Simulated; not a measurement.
## Nudged elastic band run: Zr$_{4}$AgS$_{8}$

Input:

```yaml
crystal:
  lattice:
    - [7.36, 0.0, 0.0]
    - [-3.68, 6.373947, 0.0]
    - [0.0, 0.0, 13.9]
  atoms:
    - { symbol: Zr, position: [0.02677013, 0.01297734, 0.18285093], spin: 0.06 }
    - { symbol: S, position: [0.35759886, 0.17812228, 0.28965425] }
    - { symbol: S, position: [0.19318534, 0.34536798, 0.07690073] }
    - { symbol: Zr, position: [0.0245238, 0.51169188, 0.17407023] }
    - { symbol: S, position: [0.36257452, 0.68104764, 0.28987944] }
    - { symbol: S, position: [0.19255911, 0.84714686, 0.07634607] }
    - { symbol: Zr, position: [0.5232431, 0.01266127, 0.18280066], spin: 0.06 }
    - { symbol: S, position: [0.8550575, 0.17289459, 0.29032172] }
    - { symbol: S, position: [0.69018707, 0.34538954, 0.07710225] }
    - { symbol: Zr, position: [0.52270541, 0.5088553, 0.18354249], spin: 0.05 }
    - { symbol: S, position: [0.85556365, 0.6811607, 0.28984641] }
    - { symbol: S, position: [0.69161956, 0.84534036, 0.07973413] }
    - { symbol: Ag, position: [0.02452734, 0.51142346, 0.38752589] }
magnetization:
  spin_polarized: true
basis:
  ecutwfc: 420.0
kpoints:
  mp_grid: { grid: [2, 2, 1] }
hamiltonian:
  xc: pbe
  dispersion: d3bj
scf:
  occupations: { method: gaussian, width: 0.02 }
  lower_state_search: "off"
neb:
  images: 7
  f_tol: 0.05
  initial_path: linear
  max_iterations: 12
  spring: { min: 2.0, max: 10.0 }
  final_atoms:
    - { symbol: Zr, position: [0.0245238, 0.01169188, 0.17407023] }
    - { symbol: S, position: [0.36257452, 0.18104764, 0.28987944] }
    - { symbol: S, position: [0.19255911, 0.34714686, 0.07634607] }
    - { symbol: Zr, position: [0.02677013, 0.51297734, 0.18285093] }
    - { symbol: S, position: [0.35759886, 0.67812228, 0.28965425] }
    - { symbol: S, position: [0.19318534, 0.84536798, 0.07690073] }
    - { symbol: Zr, position: [0.52270541, 0.0088553, 0.18354249] }
    - { symbol: S, position: [0.85556365, 0.1811607, 0.28984641] }
    - { symbol: S, position: [0.69161956, 0.34534036, 0.07973413] }
    - { symbol: Zr, position: [0.5232431, 0.51266127, 0.18280066] }
    - { symbol: S, position: [0.8550575, 0.67289459, 0.29032172] }
    - { symbol: S, position: [0.69018707, 0.84538954, 0.07710225] }
    - { symbol: Ag, position: [0.02452734, 1.01142346, 0.38752589] }
  order_check: false
```

Launched with:

```bash
$ dft run input.yaml --threads 2 --pin off --max-ram 5120MiB --backend cpu --events-out ev --progress --plain --runs-dir out
```

Output, in part (warnings, iteration lines):

```
NEB end point (image 0): max|allowed force component| = 2.419e-2 eV/Å (the criterion of neb.relax_end_points is 1.000e-2)
NEB end point (image 8): max|allowed force component| = 2.419e-2 eV/Å (the criterion of neb.relax_end_points is 1.000e-2)
NEB iter   1: max|band force component| = 1.668e1 eV/Å  barrier→ = 4.7735 eV  barrier← = 4.7735 eV  Δτ_max = 0.1988 Å  (167 SCF iters)
NEB iter   2: max|band force component| = 3.436e0 eV/Å  barrier→ = 1.2051 eV  barrier← = 1.2051 eV  Δτ_max = 0.1997 Å  (82 SCF iters)
NEB iter   3: max|band force component| = 1.978e0 eV/Å  barrier→ = 0.6924 eV  barrier← = 0.6924 eV  Δτ_max = 0.2000 Å  (81 SCF iters)
NEB iter   4: max|band force component| = 1.203e0 eV/Å  barrier→ = 0.3567 eV  barrier← = 0.3567 eV  Δτ_max = 0.2000 Å  (79 SCF iters)
NEB iter   5: max|band force component| = 6.215e-1 eV/Å  barrier→ = 0.1779 eV  barrier← = 0.1779 eV  Δτ_max = 0.2000 Å  (81 SCF iters)
NEB iter   6: max|band force component| = 2.153e-1 eV/Å  barrier→ = 0.1733 eV  barrier← = 0.1733 eV  CI = image 6  Δτ_max = 0.1997 Å  (69 SCF iters)
NEB iter   7: max|band force component| = 3.647e-1 eV/Å  barrier→ = 0.1763 eV  barrier← = 0.1763 eV  CI = image 6  Δτ_max = 0.0773 Å  (74 SCF iters)
NEB iter   8: max|band force component| = 4.047e-1 eV/Å  barrier→ = 0.1753 eV  barrier← = 0.1753 eV  CI = image 6  Δτ_max = 0.0394 Å  (66 SCF iters)
[... lines left out ...]
NEB iter   9: max|band force component| = 2.014e-1 eV/Å  barrier→ = 0.1743 eV  barrier← = 0.1743 eV  CI = image 6  Δτ_max = 0.0393 Å  (61 SCF iters)
NEB iter  10: max|band force component| = 1.259e-1 eV/Å  barrier→ = 0.1739 eV  barrier← = 0.1739 eV  CI = image 6  Δτ_max = 0.0397 Å  (64 SCF iters)
NEB iter  11: max|band force component| = 6.529e-2 eV/Å  barrier→ = 0.1738 eV  barrier← = 0.1738 eV  CI = image 6  Δτ_max = 0.0365 Å  (59 SCF iters)
```

It converged. The profile has 2 maxima (images 2, 6) with wells between them (image 4): this band takes more than one step, which may be the mechanism or a detour left from its start path. The order of the stationary point at the top wasn't checked. Limits of this set-up: coarse k mesh, slab without dipole correction.

Final band (atoms are numbered from 1 in the order of the input):

```json
{"image": "0", "path coordinate (Å)": "0.00", "energy (eV)": "0.000", "Zr4–Ag13 (Å)": "2.97", "S5–Ag13 (Å)": "2.55", "Zr1–Ag13 (Å)": "4.65"}
{"image": "1", "path coordinate (Å)": "0.63", "energy (eV)": "0.114", "Zr4–Ag13 (Å)": "3.05", "S5–Ag13 (Å)": "2.44", "Zr1–Ag13 (Å)": "4.30"}
{"image": "2", "path coordinate (Å)": "1.10", "energy (eV)": "0.170", "Zr4–Ag13 (Å)": "3.14", "S5–Ag13 (Å)": "2.41", "Zr1–Ag13 (Å)": "4.05"}
{"image": "3", "path coordinate (Å)": "1.57", "energy (eV)": "0.148", "Zr4–Ag13 (Å)": "3.21", "S5–Ag13 (Å)": "2.41", "Zr1–Ag13 (Å)": "3.75"}
{"image": "4", "path coordinate (Å)": "2.09", "energy (eV)": "0.017", "Zr4–Ag13 (Å)": "3.18", "S5–Ag13 (Å)": "2.41", "Zr1–Ag13 (Å)": "3.37"}
{"image": "5", "path coordinate (Å)": "2.70", "energy (eV)": "0.119", "Zr4–Ag13 (Å)": "3.66", "S5–Ag13 (Å)": "2.84", "Zr1–Ag13 (Å)": "3.23"}
{"image": "6", "path coordinate (Å)": "3.15", "energy (eV)": "0.174", "Zr4–Ag13 (Å)": "3.97", "S5–Ag13 (Å)": "3.29", "Zr1–Ag13 (Å)": "3.16"}
{"image": "7", "path coordinate (Å)": "3.70", "energy (eV)": "0.126", "Zr4–Ag13 (Å)": "4.27", "S5–Ag13 (Å)": "3.81", "Zr1–Ag13 (Å)": "3.06"}
{"image": "8", "path coordinate (Å)": "4.39", "energy (eV)": "0.000", "Zr4–Ag13 (Å)": "4.65", "S5–Ag13 (Å)": "4.46", "Zr1–Ag13 (Å)": "2.97"}
```

Time of the run: 22 min on 2 threads of Arm Neoverse V2, on a shared host, peak memory 2.6 GiB.
